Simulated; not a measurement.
Problem. Hs V, configuration [Xe] 4f14 5d10 5f14 6s1.75 6p6 6d4 6f0.25 (fractional occupations, a model configuration). All-electron calculation, scalar-relativistic Kohn-Sham, exchange-only B88, spin-unpolarised, spherical densities, point nucleus. Program: a radial shooting solver on a logarithmic mesh with Libxc functionals. Some entries of the table are withheld. Estimate them.

| orbital | occ. | eigenvalue (eV) | r(max) (bohr) | <1/r> (bohr^-1) |
|---|---|---|---|---|
| 1s | 2 | -175220.1 | 0.005744 | 173.9 |
| 2s | 2 | -35077.86 | 0.03662 | 40.93 |
| 2p | 6 | -26870.19 | 0.03347 | (1) |
| 3s | 2 | -9327.078 | 0.1055 | 14.66 |
| 3p | 6 | -7129.157 | 0.1133 | 11.65 |
| 3d | 10 | -5722.866 | 0.09360 | 10.55 |
| 4s | 2 | -2634.811 | 0.2340 | 6.403 |
| 4p | 6 | (2) | 0.2598 | 5.267 |
| 4d | 10 | -1388.647 | 0.2624 | 4.726 |
| 4f | 14 | -876.0014 | 0.2219 | 4.376 |
| 5s | 2 | -686.8138 | 0.4691 | 3.009 |
| 5p | 6 | -453.6554 | 0.5347 | 2.478 |
| 5d | 10 | -262.4312 | 0.5903 | 2.105 |
| 6s | 1.75 | -149.4530 | 0.9482 | 1.333 |
| 6p | 6 | -90.0206 | 1.154 | 1.027 |
| 5f | 14 | -86.9766 | 0.6691 | 1.634 |
| 6d | 4 | -44.5038 | 1.509 | 0.7260 |
| 7s | 0 | -42.8374 | 2.111 | 0.5585 |
| 7p | 0 | -29.9265 | 2.712 | 0.4318 |
| 7d | 0 | -19.0182 | 3.830 | 0.3156 |
| 6f | 0.25 | -17.9537 | 2.918 | 0.3589 |

Solution. 
(1) 2p <1/r> (bohr^-1): 29.84
(2) 4p eigenvalue (eV): -1924.291

The calculation behind this took 0.3 s (wall time) on one thread (processor not recorded).
